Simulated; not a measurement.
One start relaxed at several levels (unnamed code in def2-TZVP with def2 ECPs; correlated levels with the program's default frozen cores; r2SCANh unrestricted, CAM-B3LYP unrestricted, MP2 restricted, CCSD(T) restricted): [HgBr]+, multiplicity 1.

```xyz
2

Hg    -0.7560    -0.6044    -0.6494
Br     0.7560     0.6044     0.6494
```
Charge +1, spin multiplicity 1.

MP2 started from a stationary point reached with r2SCANh/def2-TZVP with def2 ECPs; CCSD(T) started from a stationary point reached with r2SCANh/def2-TZVP with def2 ECPs. Bonds are judged by distance (1.2 times the sum of covalent radii, 1.32 for bridging hydrogen, 1.5 where pieces are held stiffly; atoms across a flat four-ring of two O, N, S or halogen bridges, and doubly bridged s-block atoms, are not joined).

```tsv
level	first stationary point	lowering from it (kcal/mol)	final structure	point group	Br–Hg bonds (Å)	lowest mode (cm⁻¹)	rough cost (core-s, shared machine)
r2SCANh	minimum	0.0	same bonds	C∞v	2.370	255	90
CAM-B3LYP	minimum	0.0	same bonds	C∞v	2.381	254	60
MP2	minimum	0.0	same bonds	C∞v	2.345	265	50 (from a pre-relaxed start)
CCSD(T)	minimum	0.0	same bonds	C∞v	[?]	[?]	900 (from a pre-relaxed start)
```

Q: Estimate the withheld CCSD(T) entries.

A: 
- CCSD(T), Br–Hg bonds (Å): 2.384
- CCSD(T), lowest mode (cm⁻¹): 246

No other multiplicity that converged ends lower. Spin–orbit coupling is left out, which matters for heavy atoms.
r2SCANh, CAM-B3LYP: At the end point <S²> = 0.00.
CCSD(T): Frozen orbitals beyond the core potentials: 9.
